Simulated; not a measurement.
Reactions of C2H5FGeO (`[CH3][GeH]([F])[CH]=O`).

Gas-phase electronic energies from the program, PBE0-D4/def2-TZVP geometries. CCSD(T)/CBS is the MP2 limit (def2-TZVPP, def2-QZVPP) plus CCSD(T) − MP2 in def2-TZVPP, frozen cores. This one scheme is used for every species. DFT in def2-TZVPP. B3LYP here is the variant with VWN-RPA as its local correlation; programs differ in this. For Br, Ge outer-core shells are correlated without core-valence functions, which leaves a few kJ/mol of doubt a bond. Scalar relativity is left out up to krypton. One conformer a species, not always the lowest.

```tsv
reaction	CCSD(T)/CBS(def2) (kcal/mol)
`[CH3][GeH]([F])[CH]=O` + HBr → `[CH3][GeH]([F])[Br]` + `C=O`	?
`[CH3][GeH]([F])[CH]=O` + `N[SiH3]` → `N[SiH2]C=O` + `[CH3][GeH2][F]`	-2.0
`[CH3][GeH]([F])[CH]=O` + HCl → `[CH3][GeH]([F])[Cl]` + `C=O`	-25.1
`[CH3][GeH]([F])[CH]=O` + H–F → `[CH3][GeH]([F])[F]` + `C=O`	-22.7
`[CH3][GeH]([F])[CH]=O` + `CCO` → `CCOC=O` + `[CH3][GeH2][F]`	-16.8
`[CH3][GeH]([F])[CH]=O` + `BB(C)O` → `[BH2][GeH]([CH3])[F]` + `CB(O)C=O`	-11.7
`[CH3][GeH]([F])[CH]=O` + `OB(S)Cl` → `[CH3][GeH]([OH])[F]` + `O=CB(S)Cl`	14.0
`[CH3][GeH]([F])[CH]=O` + `NCF` → `[CH3][GeH2][F]` + `O=CNCF`	?
```

Problem. Fill in the missing values. (Estimate.)

Solution. Computed: `[CH3][GeH]([F])[CH]=O` + HBr → `[CH3][GeH]([F])[Br]` + `C=O`: -26.8 kcal/mol; `[CH3][GeH]([F])[CH]=O` + `NCF` → `[CH3][GeH2][F]` + `O=CNCF`: -13.1 kcal/mol.

Largest T1 diagnostic: 0.015, for `C=O`.

Wall-clock times of runs on species here (2 to 11 atoms): PBE0-D4/def2-TZVPP single point (21 runs), 0.15 to 4.5 s each; MP2/def2-QZVPP single point (16 runs), 6 to 29 s each; PBE0-D4/def2-TZVP relaxation (21 runs), 0.65 to 81 s each; PBE0-D4/def2-TZVP vibrational analysis (18 runs), 1.2 s to 2.6 min each. They ran on 2 to 4 threads of various AMD EPYC and Arm Neoverse processors (where recorded). Some hosts were shared with other jobs. The program was a development build.
